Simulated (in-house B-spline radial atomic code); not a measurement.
Ionisation energies along the 83-electron series, configuration 1s2 2s2 2p6 3s2 3p6 3d10 4s2 4p6 4d10 4f14 5s2 5p6 5d10 5f5/2(3) 6s2, as differences of self-consistent energies. Dirac energy differences include first-order Breit, QED and recoil terms. NIST's values go from ground level to ground level; the uncertainty of those that are theory runs from under 0.1 % in few-electron ions to several per cent in heavy many-electron ones. Computed with a B-spline radial code for spherical atoms: Dirac-Hartree-Fock, jj configuration that fills j = l - 1/2 first, finite nuclei.

For ions that NIST doesn't list, the configuration is carried over from the isoelectronic series.

A number in brackets counts the electrons of a j subshell.

| ion | configuration after | ionisation energy (eV) | IE/(q+1)² (eV) | -ε less Coulomb ΔSCF (eV) | Breit and QED recoil part (eV) | tabulated value (eV) | tabulated kind | computed minus tabulated (eV) |
| --- | --- | --- | --- | --- | --- | --- | --- | --- |
| Cf15+ | [Xe] 4f14 5d10 5f5/2(2) 6s2 | 272.2 | 1.0635 | 1.0779 | 0.10244 | 286 | tabulated theory | -13.8 |
| Es16+ | [Xe] 4f14 5d10 5f5/2(2) 6s2 | 302.6 | 1.0472 | 1.0988 | 0.10156 | 317 | tabulated theory | -14.4 |
| Fm17+ | [Xe] 4f14 5d10 5f5/2(2) 6s2 | 334.3 | 1.0318 | 1.1185 | 0.0996 | 351 | tabulated theory | -16.7 |
| Md18+ | [Xe] 4f14 5d10 5f5/2(2) 6s2 | 367.2 | 1.0171 | 1.1371 | 0.096564 | 386 | tabulated theory | -18.8 |
| No19+ | [Xe] 4f14 5d10 5f5/2(2) 6s2 | 401.3 | 1.0031 | 1.1547 | 0.092438 | 422 | tabulated theory | -20.7 |
| Lr20+ | [Xe] 4f14 5d10 5f5/2(2) 6s2 | 436.6 | 0.98991 | 1.1714 | 0.087191 | 459 | tabulated theory | -22.4 |
| Rf21+ | [Xe] 4f14 5d10 5f5/2(2) 6s2 | 473.0 | 0.97736 | 1.1872 | 0.080841 | - | - | - |
| Db22+ | [Xe] 4f14 5d10 5f5/2(2) 6s2 | 510.7 | 0.96544 | 1.2023 | 0.073353 | - | - | - |
| Sg23+ | [Xe] 4f14 5d10 5f5/2(2) 6s2 | 549.6 | 0.95412 | 1.2166 | 0.064707 | - | - | - |
| Bh24+ | [Xe] 4f14 5d10 5f5/2(2) 6s2 | 589.6 | 0.94336 | 1.2303 | 0.054879 | - | - | - |
| Hs25+ | [Xe] 4f14 5d10 5f5/2(2) 6s2 | 630.8 | 0.93313 | 0.61789 | 0.04386 | - | - | - |
| Mt26+ | [Xe] 4f14 5d10 5f5/2(2) 6s2 | 673.2 | 0.9234 | - | 0.031571 | - | - | - |
| Ds27+ | [Xe] 4f14 5d10 5f5/2(2) 6s2 | 716.7 | 0.91412 | - | 0.018025 | - | - | - |
| Rg28+ | [Xe] 4f14 5d10 5f5/2(2) 6s2 | 761.3 | 0.90527 | - | 0.0031947 | - | - | - |
| Cn29+ | [Xe] 4f14 5d10 5f5/2(2) 6s2 | 807.1 | 0.89683 | - | -0.01301 | - | - | - |
| Fl31+ | [Xe] 4f14 5d10 5f5/2(2) 6s2 | 902.2 | 0.88105 | - | -0.049682 | - | - | - |
| Mc32+ | [Xe] 4f14 5d10 5f5/2(2) 6s2 | 951.4 | 0.87367 | - | -0.070238 | - | - | - |
| Lv33+ | [Xe] 4f14 5d10 5f5/2(2) 6s2 | 1001.8 | 0.8666 | - | -0.092385 | - | - | - |
| Ts34+ | [Xe] 4f14 5d10 5f5/2(2) 6s2 | 1053.3 | 0.85982 | - | -0.11614 | - | - | - |
| Og35+ | [Xe] 4f14 5d10 5f5/2(2) 6s2 | 1105.9 | 0.85332 | - | -0.14159 | - | - | - |

Run times: 40 timed runs behind this took 0.84 to 1.5 s of wall time each (median 1.3 s), on one thread (processor not recorded).
